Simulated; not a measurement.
The numbers below are computed, except where a source is named.
All-electron atom: Rn I in [Hg] 6p5 6f1 (not the ground configuration). Level of theory: scalar-relativistic Kohn-Sham, PBE, spin-unpolarised, spherical densities, point nucleus (a radial shooting solver on a logarithmic mesh with Libxc functionals).

Normalised radial functions P(r) = r R(r), r in bohr:

```
   r/bohr * 5p, o 6f (the largest magnitude, 1.18, reaches the edge; | marks zero, & curves that meet)
 0.001497                             &
 0.002198                             &
 0.003201                             o*
 0.004662                             o*
 0.006845                             o *
  0.00997                             o  *
  0.01452                             o    *
  0.02132                             o      *
  0.03105                             o       *
  0.04522                             o     *
  0.06639                             &
  0.09669                    *        o
   0.1408                   *         o
   0.2068                             o    *
   0.3011                             o               *
   0.4386                             o *
   0.6439     *                       o
   0.9378  *                          o
    1.366                 *           o
    2.005                           *o|
    2.921                            o*
    4.254                            o*
    6.245                           o *
    9.096                          o  *
    13.25                          o  *
    19.45                             &
    28.33                             *    o
    41.26                             *  o
    60.57                             &
    88.22                             &
```

5p: eigenvalue -135.97 eV, 3 radial nodes at r = 0.0652, 0.187, 0.450 bohr, <r> = 0.871 bohr, 90 % of the charge inside 1.25 bohr. 6f: eigenvalue -0.366 eV, 2 radial nodes at r = 0.524, 19.0 bohr, <r> = 28.8 bohr, 90 % of the charge inside 39.8 bohr.

The run behind this took 0.29 s of wall time on one thread (processor not recorded).
